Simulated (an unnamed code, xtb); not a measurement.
## Redistribution: CHBrF2 + CH2FI → CHF2I + CH2BrF

Species: CHBrF2 (bromodifluoromethane) `FC(F)Br`, singlet; CH2FI (fluoroiodomethane) `FCI`, singlet; CHF2I `FC(F)I`, singlet; CH2BrF (bromofluoromethane) `FCBr`, singlet. The partners trade Br for I; both sit on C, so the bond types are kept.

Shapes, held fixed at every level: PBE0-D4/def2-TZVP. Programs: unnamed code, xtb 6.7.1. The zero-point and thermal change to 298 K, harmonic and unscaled (PBE0-D4/def2-TZVP), is +0.2 kJ/mol.

Problem. Estimate ΔH(298 K) of this reaction.

Solution. The highest level, CCSD(T)/def2-TZVPP, gives ΔH(298 K) = +5.2 kJ/mol; the levels span -0.3 to +5.7. They disagree on the sign: 8 of 9 are positive. The column of differences is taken from that level and isn't an error. No measured value is set beside it here. For atoms past krypton def2 sets carry core potentials with scalar relativity. Relativity is left out for Br unless named. Correlated rows may include outer-core shells of Br, I, which these sets cover unevenly.

| level | kind | ΔH(298 K) (kJ/mol) | less CCSD(T)/def2-TZVPP |
| --- | --- | --- | --- |
| GFN2-xTB | semi-empirical | -0.3 | -5.5 |
| HF/def2-TZVPP | Hartree–Fock | +5.7 | +0.5 |
| SPW92/def2-TZVPP | LDA | +4.5 | -0.7 |
| PBE-D4/def2-TZVPP | GGA | +3.6 | -1.6 |
| r2SCAN-D4/def2-TZVPP | meta-GGA | +4.4 | -0.8 |
| r2SCAN0-D4/def2-TZVPP | global hybrid | +5.0 | -0.2 |
| wB97X-V/def2-TZVPP | range-separated hybrid | +4.5 | -0.7 |
| MP2/def2-TZVPP | perturbation theory | +5.6 | +0.4 |
| CCSD(T)/def2-TZVPP | coupled cluster or CI | +5.2 | 0.0 |

Time and hardware: 42 timed runs behind this, on 1 to 4 threads of various AMD EPYC, Arm Neoverse and Intel Xeon processors (where recorded). Of these: PBE0-D4/def2-TZVP vibrational analysis in the unnamed code (4 runs, 5 atoms), 12 to 48 s each on 2 to 4 threads. Each time covers all that its run computed. Some hosts were shared, so the times are rough. The unnamed code was a development build.
